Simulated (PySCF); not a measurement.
# Two-component Hartree-Fock for At⁷²⁺ (astatine, charge +72)

Start: [Ne] 3s2 3p1; 3p1/2 filled at m_j = +1/2. Calculated with PySCF 2.14 in an uncontracted even-tempered set (17 s from 27 bohr⁻², ratio 2.4; 14 p from 35 bohr⁻², ratio 2.4; 4 d from 110 bohr⁻², ratio 2.6; 4 f from 170 bohr⁻², ratio 2.6): generalised Hartree-Fock with the X2C-1e Hamiltonian and a Gaussian nucleus; one run each with spin-orbit coupling (SO) switched off, then screened by Boettger's factors.

```csv
spinor shell,electrons,"ε, spin-free (eV)","ε, screened SO (eV)",weight of nominal j (screened SO),"rms radius, screened SO (bohr)"
1s1/2,2,-102959.6,-102906.0,1.000,0.0172
2s1/2,2,-23940.6,-23921.5,1.000,0.0684
2p1/2,2,-21356.7,-23299.8,1.000,0.0576
3s1/2,2,-9703.6,-9697.2,1.000,0.165
3p1/2,1,-8989.3,-9510.1,1.000,0.155
```

(1) Where does 2p3/2 lie, and what is the 2p spin-orbit splitting (screened SO)?

```
   quantity     spin-free   screened SO
E (hartree)  -16140.35623  -16197.39985
        M_J           1/2           1/2
       ⟨J²⟩         1.095         0.750
       ⟨L²⟩         2.001         2.050
       ⟨S²⟩         0.750         0.800
```

Each row is a mean over spinors that exchange with the open shell spreads, by up to 27.274 eV (2p1/2).

Breit and QED terms are absent; they matter most for the inner s and p1/2 levels.

Densities and radii are taken from the X2C orbitals without a picture-change correction, which distorts them close to the nucleus.

Without spin-orbit coupling the j labels of p, d and f shells carry no meaning; the spin-free column gives the mean over the occupied spinors of each nl shell, and its ⟨J²⟩ belongs to a mixture of degenerate components.

Results:

(1) At -20617.7 eV, 2682.1 eV above 2p1/2.
